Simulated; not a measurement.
Values are calculated unless marked as measured or tabulated.
The ytterbium ion Yb+, configuration [Xe] 4f14 6s1 (the NIST ground configuration). Level of theory: scalar-relativistic Kohn-Sham, PBE, spin-polarised, spherical densities, point nucleus; open shells are filled with parallel spins first (spin-orbit coupling, left out, can overturn this in heavy ions) (a radial shooting solver on a logarithmic mesh with Libxc functionals).

Unscreened Slater integrals over Kohn-Sham orbitals (cm^-1). They are taken over the spin-up orbitals.

| integral | value |
|---|---|
| F0(6s,6s) | 56127 |
| F0(6s,4f) | 73086 |
| G3(6s,4f) | 2667.0 |
| F0(6s,5p) | 69891 |
| G1(6s,5p) | 5561.5 |
| F0(6s,5s) | 71073 |
| G0(6s,5s) | 2763.7 |
| F0(4f,4f) | 265770 |
| F2(4f,4f) | 122310 |
| F4(4f,4f) | 76030 |
| F6(4f,4f) | 54509 |
| F0(4f,5p) | 164000 |
| F2(4f,5p) | 54664 |
| G2(4f,5p) | 29613 |
| G4(4f,5p) | 22319 |
| F0(4f,5s) | 188420 |
| G3(4f,5s) | 35230 |
| F0(5p,5p) | 136540 |
| F2(5p,5p) | 72953 |
| F0(5p,5s) | 147930 |
| G1(5p,5s) | 97451 |
| F0(5s,5s) | 163430 |

Timing: the run behind this took 0.36 s (wall time) on one thread (processor not recorded).
